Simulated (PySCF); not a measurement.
One of the candidates below gave these computed data.

All candidates are C4H13GeN.

* UV, first state: lowest singlet excitation: 5.54 eV (224 nm, f = 0.010) [TDDFT CAM-B3LYP/def2-SVPD]
* Triplet: lowest triplet excitation (Tamm–Dancoff): 5.32 eV [TDA CAM-B3LYP/def2-SVPD]
* 13C NMR: chemical shifts (computed TMS as zero) by class: 45.3 (2 C), 15.1 (2 C) ppm [GIAO B3LYP/pcSseg-1 (pcSseg-2 on Ge)]
* NMR, other nuclei: isotropic shieldings of nuclei other than C and H, by class: 222 (1 N), 1424 (1 Ge) ppm [GIAO B3LYP/pcSseg-1 (pcSseg-2 on Ge)]
* Rotational structure: rotational constants A, B, C: 2.529, 1.575, 1.080 GHz [PBE0-D3(BJ)/def2-SVP]
* 1H NMR: chemical shifts (computed TMS as zero) by class: 4.76 (3 H), 2.80 (4 H), 0.99 (6 H) ppm [GIAO B3LYP/pcSseg-1 (pcSseg-2 on Ge)]
* Dipole: 0.57 D [CAM-B3LYP/def2-SVPD]
* XPS: C1s 290.4 (×2), C1s 291.2 (×2), N1s 403.8 eV [ΔSCF SCAN, pcX-2 on the ionised atom, pcseg-1 elsewhere, spin-free X2C]

Gas-phase values; electronic properties from PySCF, density fitting. Levels stand in brackets. Geometry: PBE0-D3(BJ)/def2-SVP, one conformer, isolated molecule. Relativistic effects, spin–orbit coupling among them, are left out (core-ionisation runs apart) although an element past zinc is present. Each NMR value is the plain mean over a class of atoms that symmetry, rotation or inversion makes alike.

Problem. Which candidate is it?
A. `CCC[N](C)[GeH3]`
B. `[H][Ge]([H])([H])[N](CC)CC`
C. `[H][Ge]([H])([CH3])[NH]C(C)C`
D. `[H][Ge]([H])([H])[NH]C(C)(C)C`
E. `[H][Ge]([CH3])([CH3])[N](C)C`

Solution. B. It is `[H][Ge]([H])([H])[N](CC)CC`. 4 carbons fall into 2 classes; from least to most shielded: carbon bonded to C, N and 2 H (45.3 ppm, 2 C), carbon bonded to C and 3 H (15.1 ppm, 2 C, up to 2.4 ppm apart in this geometry). Hydrogen classes from least to most shielded: 3 H on a germanium bonded to N and 3 H (4.76 ppm, a mean of values up to 0.5 ppm apart in this geometry), 4 H on 2 like atoms (carbon bonded to C, N and 2 H) (2.80 ppm), 6 H on 2 like atoms (carbon bonded to C and 3 H) (0.99 ppm, a mean of values up to 0.8 ppm apart in this geometry). The other shieldings belong to: 222 ppm, nitrogen bonded to 2 C and Ge; 1424 ppm, germanium bonded to N and 3 H. The core levels belong to: C1s 290.4 eV, carbon bonded to C and 3 H; C1s 291.2 eV, carbon bonded to C, N and 2 H; N1s 403.8 eV, nitrogen bonded to 2 C and Ge. One atom of each topological class was ionised and stands for its class. No core level of Ge was computed. The optimised geometry has point group C1 and is an asymmetric top. NMR values of atoms bound to Ge lack the spin–orbit term that these neighbours bring.

The others, at the same levels:
- `[H][Ge]([CH3])([CH3])[N](C)C` fails: its computed 13C shifts are 41.9 (2 C), -3.5 (2 C) ppm, core binding energies are C1s 289.8 (×2), C1s 291.1 (×2), N1s 403.7 eV and 1H shifts are 4.56 (1 H), 2.50 (6 H), 0.25 (6 H) ppm.
- `[H][Ge]([H])([H])[NH]C(C)(C)C` fails: its computed 13C shifts are 51.4 (1 C), 33.8 (3 C) ppm, core binding energies are C1s 290.4 (×3), C1s 291.3, N1s 403.9 eV and 1H shifts are 4.63 (3 H), 1.17 (9 H), -0.26 (1 H) ppm.
- `CCC[N](C)[GeH3]` fails: its computed core binding energies are C1s 290.3, C1s 290.4, C1s 291.1, C1s 291.3, N1s 403.9 eV, rotational constant A is 3.287 GHz (against 2.529 GHz) and smallest rotational constant is 1.147 GHz (against 1.080 GHz).
- `[H][Ge]([H])([CH3])[NH]C(C)C` fails: it has 3 carbon classes against 2; its computed 13C shifts are 50.2 (1 C), 27.2 (2 C), -5.3 (1 C) ppm, core binding energies are C1s 290.2, C1s 290.3 (×2), C1s 291.2, N1s 403.8 eV and 1H shifts are 4.88 (2 H), 3.21 (1 H), 1.13 (6 H), 0.33 (3 H), -0.27 (1 H) ppm.

Each candidate is one conformer, not necessarily the lowest. The conformers computed, where there is a choice (atom-mapped SMILES and torsion angles):
- `[CH3:1][CH2:2][CH2:3][N:4]([CH3:5])[GeH3:6]`: C1–C2–C3–N4 -59°, C2–C3–N4–C5 -64°

Run times: 12 timed runs behind this (inputs of 19 atoms) took 31 s to 2.5 min of wall time each (median 70 s), on one thread of various Arm Neoverse and Intel Xeon processors. For example: B3LYP/pcSseg-1 Ge:pcSseg-2 NMR shielding (4 runs), 31 to 99 s each; TDDFT CAM-B3LYP/def2-SVPD, 83 s; PBE0-D3(BJ)/def2-SVP geometry optimisation (2 runs), 69 s to 2 min each. This isn't a like-for-like benchmark. The hosts were shared with other jobs, which can slow a run.
